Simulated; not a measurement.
The numbers below are computed, except where a source is named.
The silicon ion Si7+, 7 electrons, occupied as [He] 2s2 2p3 (the NIST ground configuration).

Level of theory: scalar-relativistic Kohn-Sham, PBEsol, spin-polarised, spherical densities, point nucleus; open shells are filled with parallel spins first (a radial shooting solver on a logarithmic mesh with Libxc functionals).

Energy parts (hartree):
| part | energy |
|---|---|
| total | -262.82739 |
| kinetic | 263.71708 |
| electron-nucleus | -577.67601 |
| Hartree | 66.38034 |
| exchange-correlation | -15.24880 |

Orbitals (lengths in bohr, moments of r in powers of bohr; r(90%) holds 90 % of the orbital's charge):
| orbital | occ. | eigenvalue (hartree) | <r^2> | <1/r> | r(90%) | <r^4> |
|---|---|---|---|---|---|---|
| 1s up | 1 | -73.69271 | 0.01667 | 13.63 | 0.199 | 0.0007166 |
| 1s down | 1 | -73.44558 | 0.01654 | 13.66 | 0.198 | 0.0007054 |
| 2s up | 1 | -11.70283 | 0.3129 | 2.855 | 0.797 | 0.1690 |
| 2s down | 1 | -11.21364 | 0.3234 | 2.798 | 0.812 | 0.1818 |
| 2p up | 3 | -10.32832 | 0.2615 | 2.772 | 0.755 | 0.1366 |
| 2p down | 0 | -9.76830 | 0.2748 | 2.722 | 0.776 | 0.1525 |
| 3s up | 0 | -4.04988 | 2.053 | 1.070 | 1.95 | 6.203 |
| 3s down | 0 | -3.93787 | 2.133 | 1.049 | 1.99 | 6.705 |
| 3p up | 0 | -3.66437 | 2.093 | 1.027 | 2.00 | 6.670 |

The highest occupied level is 2p up at -281.05 eV. The density falls to 0.001 e/bohr^3 at r = 1.50 bohr. Spin moment in Bohr magnetons: 3.

Cost: the run behind this took 0.07 s of wall time on one thread (processor not recorded).
